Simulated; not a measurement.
Program: an electronic-structure code.

Input file:

```yaml
crystal:
  periodic: [false, false, false]
  atoms:
    - { symbol: O, position_ang: [-1.52569, -0.00704, 0.67362] }
    - { symbol: B, position_ang: [-1.10063, -0.31287, -0.56278] }
    - { symbol: Al, position_ang: [0.78217, 0.14953, 0.14183] }
    - { symbol: O, position_ang: [2.281, 0.14023, -0.54532] }
    - { symbol: H, position_ang: [-2.44987, -0.05215, 0.93679] }
    - { symbol: H, position_ang: [-1.88285, -0.65941, -1.38578] }
    - { symbol: H, position_ang: [0.73235, 0.58894, 1.63012] }
    - { symbol: H, position_ang: [3.16351, 0.15277, -0.88846] }
basis:
  gaussian: { orbitals: def2-SVP }
hamiltonian:
  xc: lda
neb:
  order_check: false
  images: 5
  f_tol: 0.03
  max_iterations: 8
  initial_path: idpp
  final_atoms:
    - { symbol: O, position_ang: [-1.52569, -0.00704, 0.67362] }
    - { symbol: B, position_ang: [-1.10063, -0.31287, -0.56278] }
    - { symbol: Al, position_ang: [-3.08353, -0.70325, -0.97622] }
    - { symbol: O, position_ang: [-3.88, -1.19929, -2.33206] }
    - { symbol: H, position_ang: [-2.44987, -0.05215, 0.93679] }
    - { symbol: H, position_ang: [0.05459, -0.23471, -0.82476] }
    - { symbol: H, position_ang: [-3.97474, -0.46559, 0.27272] }
```

Launched with:

```bash
$ dft run input.yaml --threads 1 --pin off --max-ram 2048MiB --backend cpu --events-out ev --progress --plain --runs-dir out
```

**Question.** What does the program answer?

**Answer.** The input was rejected before any iteration.

```
Error: invalid value for `neb.final_atoms`: lists 7 atoms but crystal.atoms has 8 — the final endpoint must contain the same atoms in the same order
```

Run time: the LDA/def2-SVP path search behind this (8 atoms in its input) lasted 0.03 s of wall time on one thread of Arm Neoverse V1. The host was shared with other jobs. The program was a development build.
